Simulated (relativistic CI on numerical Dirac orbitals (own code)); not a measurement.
Slater and spin-orbit integrals, Mc LXI

These numbers are calculated, not measured: Dirac-Coulomb-Breit CI, KLI orbitals optimised for each configuration, model QED (radiative potential, 1s self-energy scaled to tabulated hydrogen-like ionisation energies up to Z = 110 and extrapolated), unscaled Slater integrals (own radial code, finite nucleus).

Slater integrals F^k, G^k are unscaled and averaged over j, outside the closed core [Ar] 3d10; ζ comes from projecting the Hamiltonian with its Breit term on Σ l·s of the shell.

- 4s2.4p6.4d10.4f9: F^2(4f,4f) = 475970, F^4(4f,4f) = 312370, F^6(4f,4f) = 229150, ζ(4f) = 108580 cm⁻¹; <r>(4f) = 0.2238, <r^2>(4f) = 0.05684 (bohr units).
- 4s2.4p6.4d9.4f10: ζ(4d) = 499030, F^2(4f,4f) = 475410, F^4(4f,4f) = 311980, F^6(4f,4f) = 228850, F^2(4d,4f) = 414860, F^4(4d,4f) = 268720, G^1(4d,4f) = 411810, G^3(4d,4f) = 287370, G^5(4d,4f) = 212150, ζ(4f) = 108040 cm⁻¹; <r>(4d) = 0.2419, <r^2>(4d) = 0.06713, <r>(4f) = 0.224, <r^2>(4f) = 0.05696 (bohr units).
- 4s2.4p5.4d10.4f10: ζ(4p) = 5.1219e+06, F^2(4f,4f) = 475520, F^4(4f,4f) = 312050, F^6(4f,4f) = 228910, F^2(4p,4f) = 428580, G^2(4p,4f) = 339200, G^4(4p,4f) = 248560, ζ(4f) = 107850 cm⁻¹; <r>(4p) = 0.2338, <r^2>(4p) = 0.06262, <r>(4f) = 0.224, <r^2>(4f) = 0.05694 (bohr units).

Averages of the first 8 configurations, taken without configuration mixing, which lowers the lowest level and can move excited configurations by several eV; other configurations of the list can lie among them:

| Configuration | Parity | States | Average energy above the lowest level (eV) |
| --- | --- | --- | --- |
| 4s2.4p6.4d10.4f9 | odd | 2002 | 118.0 |
| 4s2.4p6.4d9.4f10 | even | 10010 | 689.5 |
| 4s2.4p5.4d10.4f10 | odd | 6006 | 1491.8 |
| 4s2.4p6.4d10.4f7.5s2 | odd | 3432 | 1314.7 |
| 4s.4p6.4d10.4f10 | even | 2002 | 2382.2 |
| 4p6.4d10.4f11 | odd | 364 | 4652.0 |
| 4p6.4d10.4f10.5s | even | 2002 | 5244.6 |
| 4p6.4d10.4f9.5s2 | odd | 2002 | 5856.0 |

Cost: the calculation behind this took 1.4 s (wall time) on one thread (processor not recorded).
